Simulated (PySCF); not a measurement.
¹⁷O chemical shifts

- coordinates at the GFN2-xTB level
- shieldings: GIAO PBE0/pcSseg-1
- run in PySCF 2.14.0 with density-fitted response routines
- no solvent, non-relativistic, one computed conformer, averaged over atoms made equivalent by symmetry, fast rotation or ring inversion

Shieldings were converted by a linear fit to measured shifts: ¹⁷O (scatter 10.7 ppm rms, 12.2 ppm with the 3 outliers that the fit left out vs liquid water, solution or neat liquid). Occasional misses reach two or three times the rms, and more in compound classes unlike the fitted ones.

Question: Give the ¹⁷O shifts of `C=C=C([SiH2]C#CC)C(=O)O`, `C=C/C=C\C=C\CO`, `O=Cc1ccccc1O[SiH3]`, `O=C(O)C1=C(Cl)[C@@H]2C=C[C@H]1C2`.

Answer: 
```csv
compound,environment,δ (ppm)
[CH2:1]=[C:2]=[C:3]([SiH2:4][C:5]#[C:6][CH3:7])[C:8](=[O:9])[OH:10],O9: carbonyl oxygen,355.3
[CH2:1]=[C:2]=[C:3]([SiH2:4][C:5]#[C:6][CH3:7])[C:8](=[O:9])[OH:10],O10: acid hydroxyl oxygen,163.1
C=C/C=C\C=C\CO,alcohol oxygen,-11.0
[O:1]=[CH:2][c:3]1[cH:4][cH:5][cH:6][cH:7][c:8]1[O:9][SiH3:10],O1: aldehyde oxygen,560.8
[O:1]=[CH:2][c:3]1[cH:4][cH:5][cH:6][cH:7][c:8]1[O:9][SiH3:10],"O9: oxygen bonded to C, Si",40.2
[O:1]=[C:2]([OH:3])[C:4]1=[C:5]([Cl:6])[C@@H:7]2[CH:8]=[CH:9][C@H:10]1[CH2:11]2,O1: carbonyl oxygen,348.7
[O:1]=[C:2]([OH:3])[C:4]1=[C:5]([Cl:6])[C@@H:7]2[CH:8]=[CH:9][C@H:10]1[CH2:11]2,O3: acid hydroxyl oxygen,147.1
```

Question: Order these by ¹⁷O shift, lowest first.
A. C[C@@H](O)C1C=CC=C1
B. O=C1C[C@@H]2CC[C@H]1C2
C. C#CCC(=C)OCC
D. C=C/C=C\C=C\CO

Answer: D (-11.0 ppm, alcohol oxygen), A (32.3 ppm, alcohol oxygen), C (103.2 ppm, ether oxygen), B (537.1 ppm, ketone oxygen).

In solution the two oxygens of a carboxylic acid give one averaged line by proton exchange, and hydrogen bonding shields acid and N–H amide carbonyl oxygens by tens of ppm; neither is in these numbers.

Cost: 8 timed runs behind this (PBE0/pcSseg-1 NMR shielding; inputs of 18 atoms) took 31 to 73 s of wall time each (median 45 s), on one thread of various Arm Neoverse and Intel Xeon processors (where recorded). Some hosts were shared with other jobs, which can slow a run.
